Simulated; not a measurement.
Species: C6H19N3Sn, SMILES `C[N](C)[SnH]([N](C)C)[N](C)C` (charge 0, multiplicity 1).

Question: Give a relaxed geometry from B3LYP-D3(BJ)/def2-SVP.

Answer: Several could match; the one computed here: the end point of this relaxation, one of several conformers (outside a Z-matrix the atoms follow the SMILES, hydrogens last).
Cartesian coordinates (Å) in one orientation:
```xyz
29

C      2.315     1.322     0.481
N      1.766     0.030     0.139
C      2.748    -1.025     0.022
Sn     0.005    -0.082    -0.906
N     -0.732    -1.864    -0.241
C     -0.634    -2.210     1.160
C     -1.809    -2.522    -0.943
N     -1.121     1.531    -0.341
C     -1.527     1.681     1.038
C     -1.104     2.762    -1.096
H      1.515     2.075     0.550
H      2.820     1.286     1.468
H      3.067     1.695    -0.249
H      3.299    -1.156     0.975
H      3.512    -0.837    -0.766
H      2.259    -1.985    -0.206
H      0.030    -0.103    -2.629
H      0.190    -1.656     1.633
H     -0.430    -3.293     1.287
H     -1.565    -1.992     1.729
H     -1.813    -2.244    -2.010
H     -2.814    -2.283    -0.533
H     -1.697    -3.624    -0.894
H     -0.849     2.333     1.632
H     -2.541     2.126     1.106
H     -1.568     0.702     1.542
H     -0.819     2.577    -2.145
H     -2.106     3.236    -1.111
H     -0.398     3.521    -0.690
```
